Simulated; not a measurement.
Ts0.75+, configuration [He] 2s1.25 2p6 3s2 3p6 3d10 4s2 4p6 4d10 4f14 5s2 5p6 5d10 5f14 6s2 6p6 6d10 7s2 7p5 (fractional occupations, a model configuration). All-electron calculation, Dirac Kohn-Sham, PBE, spin-unpolarised, spherical densities, finite nucleus; open shells are shared between the two j in proportion to 2j + 1; Fermi nuclear charge, rms radius 6.13 fm (estimated from 0.836 A^(1/3) + 0.57 fm). Program: a radial shooting solver on a logarithmic mesh with Libxc functionals.

Unscreened Slater integrals over Kohn-Sham orbitals (eV). Large and small components are both included.

integral,value
"F0(7p3/2,7p3/2)",8.6474
"F2(7p3/2,7p3/2)",4.7179
"F0(7p3/2,7p1/2)",9.7463
"G2(7p3/2,7p1/2)",4.1746
"F0(7p3/2,7s1/2)",10.104
"G1(7p3/2,7s1/2)",4.1703
"F0(7p3/2,6d5/2)",10.605
"F2(7p3/2,6d5/2)",3.5099
"G1(7p3/2,6d5/2)",1.2331
"G3(7p3/2,6d5/2)",1.0713
"F0(7p1/2,7p1/2)",11.699
"F0(7p1/2,7s1/2)",12.445
"G1(7p1/2,7s1/2)",8.4727
"F0(7p1/2,6d5/2)",13.614
"G3(7p1/2,6d5/2)",3.1389
"F0(7s1/2,7s1/2)",13.400
"F0(7s1/2,6d5/2)",15.023
"G2(7s1/2,6d5/2)",5.1361
"F0(6d5/2,6d5/2)",18.149
"F2(6d5/2,6d5/2)",9.7974
"F4(6d5/2,6d5/2)",6.6674

Time and hardware: the calculation behind this took 0.22 s on one thread (processor not recorded).
